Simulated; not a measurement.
K2+, 17 electrons, occupied as [Ne] 3s2 3p5 (the NIST ground configuration).

All-electron calculation, Dirac Kohn-Sham, exchange-only PBE, spin-unpolarised, spherical densities, point nucleus; open shells fill j = l - 1/2 first. Program: a radial shooting solver on a logarithmic mesh with Libxc functionals.

Energy parts (Ry):
| part | energy |
|---|---|
| total | -1200.16203 |
| kinetic | 1209.80918 |
| electron-nucleus | -2833.13453 |
| Hartree | 487.24850 |
| exchange | -64.08518 |

Orbitals (lengths in bohr, moments of r in powers of bohr):
| orbital | occ. | eigenvalue (Ry) | <r> |
|---|---|---|---|
| 1s1/2 | 2 | -260.5753 | 0.08104 |
| 2s1/2 | 2 | -27.58514 | 0.3875 |
| 2p1/2 | 2 | -22.35416 | 0.3487 |
| 2p3/2 | 4 | -22.14111 | 0.3512 |
| 3s1/2 | 2 | -4.04660 | 1.236 |
| 3p1/2 | 2 | -2.80859 | 1.356 |
| 3p3/2 | 3 | -2.78671 | 1.363 |

The highest occupied level is 3p3/2 at -37.915 eV. The density falls to 0.001 e/bohr^3 at r = 3.11 bohr. Summed over all electrons, <r^2> = 15.68 bohr^2, which gives a Langevin (diamagnetic) susceptibility term of -12.4 x 10^-6 cm^3/mol. For comparison, the ionisation energy in NIST's Atomic Spectra Database is 45.803 eV (semi-empirical). In exact Kohn-Sham theory the highest level is minus the ionisation energy, but local and semilocal functionals leave it too shallow, through self-interaction and a potential that decays too fast; potentials with the right tail come closer.

Beside tabulated values, note that spin-unpolarised runs miss the spin-polarisation part of the exchange energy of open shells.

The run behind this took 0.07 s of wall time on one thread (processor not recorded).
